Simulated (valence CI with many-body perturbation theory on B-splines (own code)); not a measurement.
**Bk LXVI: E2, M1 decay**

Level of theory: valence CI with perturbative core correlation (CI+MBPT): four valence electrons over a frozen Dirac-Fock core [Ar] 3d10, a basis of 11 s, 11 p, 9 d, 7 f, 5 g, 2 h, 1 i functions for each j, with the one-electron correlation potential Σ1 (screened to all orders), the two-electron term Σ2, the three-electron term Σ3, Breit, model QED; selected single and double excitations, second order for the rest (own B-spline code, finite nucleus).

The last digits are not significant, and no measured levels were compared; by estimate large intervals hold to a few tenths of a per cent, small ones and those within an open d or f shell to about a per cent.

Lines 1 to 12 of 12 in falling wavelength, among levels below 1377.8 eV, chosen from the decays that carry over 1 % of a level's rate. Wavelengths and rates use the calculated energies. Electric multipoles are in the length gauge, E1 and E2 with the static RPA response of the core. S is in atomic units (e²a₀⁴ for E2 and M2, e²a₀⁶ for E3), for M1 in squared Bohr magnetons. Weak lines are less certain than strong ones. Lines between different terms over intervals too small for the method are left out, as are lines whose strength nearly cancels.

Levels are named by their leading jj configuration (3d3/2^4 stands for four electrons in 3d with j = 3/2), which in mixed levels can hold well under half, so a name can repeat and another be missing.

```
λ vac (Å)                       Upper                   Lower  Type   A (s⁻¹)  S (a.u.)
    30.75      (4s^2 4p3/2 4d5/2) J=4  (4s^2 4p1/2 4d5/2) J=3    M1  3.15e+08  3.05e+00
    30.75      (4s^2 4p3/2 4d5/2) J=4  (4s^2 4p1/2 4d5/2) J=3    E2  1.93e+07  4.27e-03
    30.62      (4s^2 4p3/2 4d5/2) J=4  (4s^2 4p1/2 4d5/2) J=2    E2  3.43e+07  7.42e-03
    30.19      (4s^2 4p1/2 4p3/2) J=1      (4s^2 4p1/2^2) J=0    M1  4.10e+08  1.25e+00
    29.83          (4s^2 4p3/2^2) J=2  (4s^2 4p1/2 4p3/2) J=2    M1  3.16e+08  1.56e+00
    29.83          (4s^2 4p3/2^2) J=2  (4s^2 4p1/2 4p3/2) J=2    E2  8.76e+07  9.23e-03
    29.74      (4s^2 4p1/2 4p3/2) J=2      (4s^2 4p1/2^2) J=0    E2  4.93e+07  5.13e-03
    29.40          (4s^2 4p3/2^2) J=2  (4s^2 4p1/2 4p3/2) J=1    M1  3.20e+08  1.51e+00
    29.40          (4s^2 4p3/2^2) J=2  (4s^2 4p1/2 4p3/2) J=1    E2  3.90e+07  3.82e-03
    28.90          (4s^2 4p3/2^2) J=0  (4s^2 4p1/2 4p3/2) J=2    E2  1.43e+08  2.57e-03
    28.49          (4s^2 4p3/2^2) J=0  (4s^2 4p1/2 4p3/2) J=1    M1  6.88e+08  5.90e-01
    15.31  (4s 4p1/2 4p3/2 4d3/2) J=4  (4s^2 4p1/2 4p3/2) J=2    E2  1.15e+09  7.76e-03
```

Cost: the calculation behind this needed 2.9 min on one thread of Arm Neoverse V2. The host was shared, so the time is rough.
